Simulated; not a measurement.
Species: No15+. Configuration: [Hg] 5f7.

Method: scalar-relativistic Kohn-Sham, PBE, spin-unpolarised, spherical densities, point nucleus; computed with a radial shooting solver on a logarithmic mesh with Libxc functionals.

Energy parts (eV):
part                       energy
total                  -993871.17
kinetic                1237563.73
electron-nucleus      -2553907.21
Hartree                 337717.98
exchange-correlation    -15245.67

Orbitals (lengths in bohr, moments of r in powers of bohr):
orbital  occ.  eigenvalue (eV)       <r^4>   <1/r>
1s          2        -150776.2   1.093e-07   151.4
2s          2        -29615.32  0.00001417   35.68
2p          6        -23553.69  0.00001473   27.63
3s          2        -7932.592   0.0004996   12.96
3p          6        -6290.929   0.0006586   10.75
3d         10        -5107.483   0.0005175   9.832
4s          2        -2350.951    0.009584   5.678
4p          6        -1817.680     0.01425   4.818
4d         10        -1366.364     0.01739   4.343
4f         14        -916.4602     0.01712   4.004
5s          2        -765.4237      0.1480   2.656
5p          6        -591.1569      0.2470   2.251
5d         10        -431.0486      0.4163   1.933
6s          2        -319.3805       2.006   1.298
5f          7        -277.7371      0.9076   1.565
6p          0        -262.7934       3.441   1.110
7s          0        -178.1961       16.35  0.7584

The highest occupied level is 5f at -277.74 eV. For comparison, the ionisation energy in NIST's Atomic Spectra Database is 312 eV (theoretical). In exact Kohn-Sham theory the highest level is minus the ionisation energy, but local and semilocal functionals leave it too shallow, through self-interaction and a potential that decays too fast; potentials with the right tail come closer. Summed over all electrons, <r^2> = 19.95 bohr^2, which gives a Langevin (diamagnetic) susceptibility term of -15.8 x 10^-6 cm^3/mol.

Beside tabulated values, note that spin-unpolarised runs miss the spin-polarisation part of the exchange energy of open shells, and scalar-relativistic runs lack spin-orbit coupling.

The calculation behind this needed 0.18 s of wall time on one thread (processor not recorded).
